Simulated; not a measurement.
The numbers below are computed, except where a source is named.
All-electron atom: Lr XXXVI in [Xe] 4f14. Code: a radial shooting solver on a logarithmic mesh with Libxc functionals. Model: scalar-relativistic Kohn-Sham, PBEsol, spin-polarised, spherical densities, point nucleus.

Local quantities along the radius. ELF = 1/(1 + alpha^2) is the electron localisation function; alpha = (tau - tau_W)/tau_unif compares the Pauli kinetic energy density with that of the uniform gas (summed over spins). tau is taken from the large components.

```
   r/bohr * ELF (the largest magnitude, 1, reaches the edge; | marks zero)
 0.001071 |                                                      *
 0.001395 |                                                      *
 0.001802 |                                                      *
 0.002346 |                                                      *
 0.003055 |                                                      *
 0.003977 |                                                      *
 0.005138 |                                                     *
  0.00669 |                                                   *
 0.008711 |                                            *
  0.01125 |                             *
  0.01465 |                  *
  0.01908 |                    *
  0.02465 |                                *
  0.03209 |                                        *
  0.04179 |                                     *
  0.05441 |                      *
  0.07029 |                    *
  0.09153 |                                  *
   0.1192 |                                    *
    0.154 |                    *
   0.2005 |                       *
    0.261 |                                      *
   0.3372 |                                *
   0.4391 |                   *
   0.5717 |                                *
   0.7444 |                                    *
   0.9616 |           *
    1.252 *
     1.63 *
```

On this mesh the ELF has minima near r = 0.017, 0.062, 0.18, 0.44 bohr, which separate the shells, and maxima near 0.032 (0.75), 0.10 (0.70), 0.26 (0.70), 0.65 (0.70).

The calculation behind this took 0.38 s on one thread of Arm Neoverse N1. The host was shared with other jobs.
